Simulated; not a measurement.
The thorium anion Th- inside a hard spherical wall (all orbitals vanish at R), configuration held at [Rn] 6d3 7s2 and not refilled when levels cross. All-electron calculation, scalar-relativistic Kohn-Sham, PBEsol, spin-polarised, spherical densities, finite nucleus; open shells are filled with parallel spins first (spin-orbit coupling, left out, can overturn this in heavy ions); Fermi nuclear charge, rms radius 5.7848 fm. Program: a radial shooting solver on a logarithmic mesh with Libxc functionals. Eigenvalues in eV for spin up, with the zero of energy where the potential of the charges vanishes at infinity; a dash marks a level that is unbound or too diffuse for the functional's potential to be trusted. A positive occupied level is held by the wall or, in an anion where self-interaction has pushed it up, behind a barrier. The pressure on the wall is -dE/dV.

R (bohr)	E (hartree)	kinetic (hartree)	e(6s)	e(6p)	e(7s)	e(6d)	e(7p, empty)	e(7d, empty)	pressure (GPa)
20	-26426.9671	30766.064	-40.425	-18.153	-0.321	1.362	1.886	2.572	0.000322
15	-26426.9662	30766.068	-40.308	-18.038	-0.237	1.462	2.158	3.670	0.00457
10	-26426.9528	30766.140	-39.577	-17.322	0.289	2.073	3.158	6.753	0.216
7	-26426.8461	30766.619	-37.045	-14.910	2.416	4.195	6.605	14.164	4.53
5	-26426.2894	30768.763	-31.384	-9.745	9.632	9.729	17.623	32.590	61.6
3.5	-26423.2461	30780.411	-18.229	2.987	38.057	26.864	56.147	84.940	956
3	-26419.3348	30794.603	-7.786	14.686	67.744	43.481	92.836	130.33	3040
1.5	-26280.4452	31213.699	233.13	307.86	684.01	404.09	775.45	872.74	400000

Cost: 8 timed runs behind this needed 0.27 to 0.39 s of wall time each (median 0.29 s), on one thread (processor not recorded).
